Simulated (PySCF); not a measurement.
Ga(H)2(Cl)(OH2) (ClGaH₄O), SMILES O.[Cl][GaH2] (of its parts, which are bonded in the computed structure), neutral, multiplicity 1. The structure is a stationary point at ωB97X-D3(BJ)/def2-SVP.

The numbers are results of ωB97X-D3(BJ)/def2-SVP in PySCF, not measurements.

Harmonic wavenumbers (cm⁻¹): 154, 215, 305, 390, 409, 504, 588, 639, 728, 770, 1617, 2017, 2051, 3750, 3890. Rotational constants (GHz): 7.035, 3.724, 2.549; symmetry number 1.

Q: Work out the zero-point energy and the ideal-gas rigid-rotor harmonic-oscillator thermochemistry at 298.15 K and 1 atm.

A: ZPE = ½ Σ hcν = ½ × 18027 cm⁻¹ = 107.82 kJ/mol. H − E(el) = 125.43 kJ/mol. Entropy in J/(mol K): translation 168.98, rotation 108.70, vibration 41.72, total 319.40. G − E(el) = 30.20 kJ/mol. Cp = 88.16 J/(mol K).
